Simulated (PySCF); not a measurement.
Bonds: Zn1-C2, Zn1-F4, Zn1-F8, C2-C3, F4-Zn5, Zn5-C6, Zn5-F8, C6-C7. C2 carries H9, H10; C3 carries H11, H12, H13; C6 carries H14, H15; C7 carries H16, H17, H18.

Equivalent nuclei averaged, single conformer, no relativistic terms, no solvent. σ from GIAO-B3LYP/pcSseg-1 (pcSseg-2 on Zn); geometry: PBE0-D3(BJ)/def2-SVP; PySCF 2.14.0 with density-fitted response routines.

Shifts are taken against calculated references (same method and geometry level): TMS for ¹³C (σ = 179.24 ppm) and ¹H (σ = 31.38 ppm); ¹⁹F (σ = 171.94 ppm) against CFCl3.

| atoms | nucleus | count | δ (ppm) |
| --- | --- | --- | --- |
| F4/F8 | ¹⁹F | 2 | ? |
| H11/H12/H13/H16/H17/H18 | ¹H | 6 | 1.40 |
| H9/H10/H14/H15 | ¹H | 4 | ? |
| C2/C6 | ¹³C | 2 | 2.2 |
| C3/C7 | ¹³C | 2 | 14.5 |

Task: Complete the table.

Result: 
- H9/H10/H14/H15: 0.84 ppm, hydrogen on a carbon bonded to C, Zn
- F4/F8: -198.8 ppm, fluorine bonded to 2 Zn

Shifts are as computed, not scaled to solution data. Of 1309 compounds with measured shifts, 239 miss one by over three times the rms of a fit or turn the order of signals round; such compounds aren't used in these exercises. Unscaled 19F shifts against computed CFCl3 carry errors that often reach 10 to 50 ppm.

The B3LYP/pcSseg-1 Zn:pcSseg-2 NMR shielding run behind this (18 atoms in its input) took 32 s on 2 threads of Intel Xeon 6975P-C, with a peak memory of 2.3 GiB. The host was shared with other jobs, which can slow a run.
